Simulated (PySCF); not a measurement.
## Dipole moment and polarisability of `CC1=CO[SiH2]1`

Species: C₃H₆OSi.
Numbering: `[CH3:1][C:2]1=[CH:3][O:4][SiH2:5]1` (hydrogens: H6, H7, H8 on C1; H9 on C3; H10, H11 on Si5)

Structure used (GFN2-xTB), in Å, numbered top down from 1:
```
atom  x, y, z in Å
C1     1.655    0.135   -0.190
C2     0.192   -0.084   -0.053
C3    -0.560   -1.164   -0.267
O4    -1.877   -0.811    0.017
Si5   -1.432    0.773    0.421
H6     1.858    0.925   -0.913
H7     2.087    0.439    0.763
H8     2.146   -0.779   -0.522
H9    -0.373   -2.175   -0.589
H10   -2.007    1.717   -0.522
H11   -1.683    1.026    1.829
```

Level: CAM-B3LYP/def2-SVPD (PySCF), static field, nuclei fixed, core orbitals frozen in the response. The polarisability tensor in these axes (au):

```
x   69.38 -1.22 -3.07
y   -1.22 64.00  4.38
z   -3.07  4.38 51.34
```

**Question.** Diagonalise the tensor; give its mean and Δα, where Δα² is half the sum of the squared differences of the eigenvalues.

**Answer.** Principal values 49.63, 64.55 and 70.53 au; mean 61.57 au = 9.12 Å³ = 10.15 × 10⁻⁴⁰ C²·m²/J; Δα = 18.64 au (30 % of the mean).

**Question.** What is the dipole moment, and where does it point?

**Answer.** (1.26, 1.12, 0.15) D, 1.69 D in size, pointing from the negative to the positive side. Measured along this direction, the outermost atoms are O4 at the negative end and H7 and H6 at the positive end.

**Question.** Molar refractivity from α?

**Answer.** Lorentz–Lorenz: R = (4π/3)N_A α = 2.5225 cm³/(mol·Å³) × 9.12 Å³ = 23.0 cm³/mol, in the limit of long wavelengths.

**Question.** How large is μ²/3kT at 273 K beside α?

**Answer.** In Gaussian units μ²/3kT = 25.37 Å³ against 9.12 Å³, a ratio of 2.78; the Debye molar polarisation (4π/3)N_A(α + μ²/3kT) is 87.0 cm³/mol, leaving out the vibrational part.

**Question.** What would n − 1 = 2πNα be for an ideal gas of these molecules at 500 K and 1 atm, electronic part alone?

**Answer.** N = p/kT = 1.4678 × 10¹⁹ cm⁻³, so n − 1 = 2π × N × 9.12 × 10⁻²⁴ cm³ = 841 × 10⁻⁶ at long wavelengths, for an ideal gas.

**Question.** Traceless (Buckingham) quadrupole moment about the centre of nuclear charge: eigenvalues?

**Answer.** -4.66, -1.93, 6.59 D·Å. The values depend on the origin, since the dipole doesn't vanish. The electronic extent ⟨r²⟩ about the same centre is 520 bohr², a root-mean-square distance of 1.78 Å for the 46 electrons.

**Question.** Along which axes do the principal values lie, and how far do the nuclei extend along each?

**Answer.** Largest value along (0.92, -0.32, -0.22), where the nuclei span 4.62 Å; middle along (0.37, 0.91, 0.22), 3.56 Å; least along (0.13, -0.28, 0.95), 2.47 Å. The response follows the extents in order.

Isolated species at its GFN2-xTB geometry, gas phase.

These values come from a run that also computed excited states. Hardware: Arm Neoverse V1, one thread, no GPU, on a shared host. Cost: 27 s of wall time (with the writing of density and orbital grids), 0.68 GiB resident at most.
